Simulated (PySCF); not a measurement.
Isomers of C9H12N2, one GFN2-xTB conformer each. Single-point energies are computed at PBE0/pcSseg-1 (PySCF, gas phase, no added dispersion term), electronic only.

```json
{"SMILES": "C#Cc1ccnn1[C@H](C)CC", "GFN2-xTB relative energy (kcal/mol)": "7.2"}
{"SMILES": "CC1=C[C@H](C#N)C(N(C)C)=C1", "GFN2-xTB relative energy (kcal/mol)": "6.1"}
{"SMILES": "C=CCn1nccc1C1CC1", "GFN2-xTB relative energy (kcal/mol)": "4.4"}
{"SMILES": "CCc1cc(C2CC2)cnn1", "GFN2-xTB relative energy (kcal/mol)": "0.0"}
```

Conformers: `[CH:1]#[C:2][c:3]1[cH:4][cH:5][n:6][n:7]1[C@H:8]([CH3:9])[CH2:10][CH3:11]` with N6–N7–C8–C9 63°, N7–C8–C10–C11 -64°; `[CH2:1]=[CH:2][CH2:3][n:4]1[n:5][cH:6][cH:7][c:8]1[CH:9]1[CH2:10][CH2:11]1` with C1–C2–C3–N4 5°, C2–C3–N4–N5 -109°, C7–C8–C9–C10 34°; `[CH3:1][CH2:2][c:3]1[cH:4][c:5]([CH:6]2[CH2:7][CH2:8]2)[cH:9][n:10][n:11]1` with C1–C2–C3–C4 -174°, C4–C5–C6–C7 149°.

Task: What does PBE0/pcSseg-1 give for the same structures?

Result: 
```csv
SMILES,PBE0/pcSseg-1 E (Eh),PBE0/pcSseg-1 (kcal/mol),GFN2-xTB (kcal/mol),point group
CC1=C[C@H](C#N)C(N(C)C)=C1,-459.02443,0.0,6.1,C1
CCc1cc(C2CC2)cnn1,-459.02226,1.4,0.0,near Cs
C=CCn1nccc1C1CC1,-459.01096,8.5,4.4,C1
C#Cc1ccnn1[C@H](C)CC,-459.00498,12.2,7.2,C1
```

GFN2-xTB puts CCc1cc(C2CC2)cnn1 lowest instead; measured from each level's own lowest isomer, the values differ by up to 6.1 kcal/mol (CC1=C[C@H](C#N)C(N(C)C)=C1: 6.1 against 0.0). As drawn, the lowest has a C≡N group and a C=C bond outside aromatic rings, which the highest lacks; the highest has an aromatic ring, a C≡C bond and an N–N linkage, which the lowest lacks. Neighbours under 2.5 kcal/mol apart (CC1=C[C@H](C#N)C(N(C)C)=C1 and CCc1cc(C2CC2)cnn1) can change places with a better method, another conformer or zero-point energy.

Task: Which frontier levels, dipoles and rotational constants go with these structures?

Result: 
```tsv
SMILES	HOMO (eV, PBE0/pcSseg-1)	LUMO (eV)	dipole (D)	A, B, C (MHz)
CC1=C[C@H](C#N)C(N(C)C)=C1	-5.42	-0.44	4.00	1521, 961.5, 646.0
CCc1cc(C2CC2)cnn1	-6.35	-1.06	4.62	3268, 590.9, 524.3
C=CCn1nccc1C1CC1	-6.45	0.23	2.79	1431, 1085, 739.7
C#Cc1ccnn1[C@H](C)CC	-6.81	-0.60	1.64	1315, 1027, 815.9
```

Task: As an exercise, what shares would exp(−E/RT) give at 298.15 K from these electronic energies alone (no entropy, no degeneracies)?

Result: RT = 0.592 kcal/mol: CC1=C[C@H](C#N)C(N(C)C)=C1 90.8 %, CCc1cc(C2CC2)cnn1 9.2 %, C=CCn1nccc1C1CC1 under 0.1 %, C#Cc1ccnn1[C@H](C)CC under 0.1 %.

Run times: 4 timed runs behind this (PBE0/pcSseg-1 NMR shielding; inputs of 23 atoms) needed 57 s to 3.2 min of wall time each, on one thread of Arm Neoverse V1 (where recorded). Some hosts were shared, so the times are rough.
